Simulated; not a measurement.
Valence configurations of the einsteinium ion Es2+ (all share [Rn]). All-electron calculation, scalar-relativistic Kohn-Sham, r2SCAN, spin-unpolarised, spherical densities, finite nucleus; meta-GGA in the generalised Kohn-Sham scheme; Fermi nuclear charge, rms radius 5.85 fm (estimated from 0.836 A^(1/3) + 0.57 fm). Program: a radial shooting solver on a logarithmic mesh with Libxc functionals. Energies are relative to 5f11; eigenvalues in eV.

valence          E (eV)    e(5f)    e(6d)    e(7p)    e(7s)
5f11              0.000  -18.902        -        -        -
5f10.5 6d0.5      3.553  -21.138  -13.396        -        -
5f9 7s2          16.605  -31.793        -        -  -19.102
5f10.5 7s0.5      2.610  -21.989        -        -  -15.886
5f8.5 7s2 7p0.5  27.275  -36.033        -  -13.179  -20.419
5f10 7s1          6.191  -25.169        -        -  -17.045
5f10 7p1         12.050  -26.785        -  -11.992        -

NIST lists [Rn] 5f11 as the ground configuration; this level of theory agrees among the configurations tried. The energies are those of spherical spin-averaged densities, not of single terms.

Run times: 7 timed runs behind this took 0.16 to 0.19 s of wall time each (median 0.18 s), on one thread (processor not recorded).
